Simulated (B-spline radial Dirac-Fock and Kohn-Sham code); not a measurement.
## Electron momentum distribution of Ra³⁰⁺: Compton profiles

System: the Ra³⁰⁺ ion, 1s2 2s2 2p6 3s2 3p6 3d10 4s2 4p6 4d10 4f12.

Method: the impulse approximation on relativistic Hartree-Fock (Dirac-Fock) wave functions, averaged over the configuration. Computed with an atomic code on a B-spline grid. pz is in atomic units of momentum; subshell profiles are per electron, for a selection of subshells; open shells are spread over both j values by their weights.

```tsv
pz	J total	J 2s1/2	J 3d3/2	J 4s1/2	J 4f7/2
0	2.703	0.0284	0.0257	0.121	0.0483
0.5	2.697	0.0284	0.0257	0.119	0.0483
0.6	2.695	0.0284	0.0257	0.118	0.0483
0.8	2.688	0.0284	0.0257	0.115	0.0483
1	2.680	0.0284	0.0257	0.112	0.0483
1.2	2.670	0.0283	0.0257	0.108	0.0483
1.4	2.659	0.0283	0.0257	0.104	0.0483
1.6	2.645	0.0282	0.0257	0.0989	0.0483
1.8	2.629	0.0281	0.0257	0.0937	0.0483
2	2.611	0.0281	0.0257	0.0883	0.0483
2.5	2.557	0.0279	0.0257	0.0741	0.0483
3	2.490	0.0276	0.0257	0.0600	0.0482
4	2.312	0.0269	0.0257	0.0364	0.0477
5	2.086	0.0261	0.0256	0.0216	0.0461
7	1.577	0.0241	0.0253	0.0132	0.0384
10	0.9718	0.0204	0.0235	0.0115	0.0220
15	0.4918	0.0137	0.0172	0.00288	0.00598
20	0.2815	0.00805	0.0102	0.00129	0.00147
30	0.1123	0.00219	0.00265	0.000742	0.000104
40	0.05357	0.000815	0.000644	0.000162	1.04e-05
60	0.01750	0.000670	5.15e-05	3.99e-05	< 1e-6
100	0.004013	0.000301	1.24e-06	2.11e-05	< 1e-6
```

J(0) = 2.703. The 4d5/2 subshell gives the largest part, 14 %.

Mean momentum ⟨p⟩ by subshell (a.u.): 1s1/2 102, 2s1/2 36.5, 2p1/2 47.5, 2p3/2 39.2, 3s1/2 18.2, 3p1/2 21.7, 3p3/2 19.2, 3d3/2 23.1, 3d5/2 22.4, 4s1/2 9.85, 4p1/2 11.1, 4p3/2 10.1, 4d3/2 11.4, 4d5/2 11.1, 4f5/2 12.2, 4f7/2 12.1.
